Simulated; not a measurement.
Values are calculated unless marked as measured or tabulated.
Correlation energies from several functionals, in hartree. Species: Ra+ [Rn] 7s1; Tc2+ [Kr] 4d5; Ra2+ [Rn]; Tc [Kr] 4d5 5s2; Sn4+ [Kr] 4d10. Level of theory: non-relativistic Kohn-Sham, exchange-only B88, spin-polarised, spherical densities, point nucleus (a radial shooting solver on a logarithmic mesh with Libxc functionals). Every spin shell is full or empty, so the densities are truly spherical. Functionals are evaluated on that one density, not self-consistently.

| functional | Ra+ | Tc2+ | Ra2+ | Tc | Sn4+ |
|---|---|---|---|---|---|
| PW92 | -9.1459 | -3.8577 | -9.1239 | -3.9336 | -4.5796 |
| VWN5 | -9.1820 | -3.8757 | -9.1600 | -3.9516 | -4.5999 |
| PZ | -9.1567 | -3.8497 | -9.1349 | -3.9259 | -4.5778 |
| Wigner | -4.6783 | -2.0893 | -4.6654 | -2.1771 | -2.4907 |
| Chachiyo | -9.0494 | -3.8009 | -9.0279 | -3.8745 | -4.5216 |
| PBEsol | -6.0431 | -2.3921 | -6.0297 | -2.4407 | -2.8750 |
| LYP | -4.7312 | -2.0249 | -4.7179 | -2.0757 | -2.4021 |
| P86 | -6.0764 | -2.3837 | -6.0605 | -2.4412 | -2.8781 |
| PW91 | -5.7950 | -2.2820 | -5.7846 | -2.3218 | -2.7540 |
| AM05 | -8.6302 | -3.5850 | -8.6109 | -3.6508 | -4.2713 |
| revTPSS | -5.4437 | -2.1309 | -5.4345 | -2.1748 | -2.5742 |
| SCAN | -5.4377 | -2.0975 | -5.4151 | -2.1577 | -2.5177 |
| r2SCAN | -5.4584 | -2.1125 | -5.4362 | -2.1748 | -2.5312 |
| B95 | -6.7347 | -2.5481 | -6.7262 | -2.5920 | -3.1223 |

Run times: 5 timed runs behind this needed 0.28 to 0.47 s of wall time each (median 0.32 s), on one thread (processor not recorded).
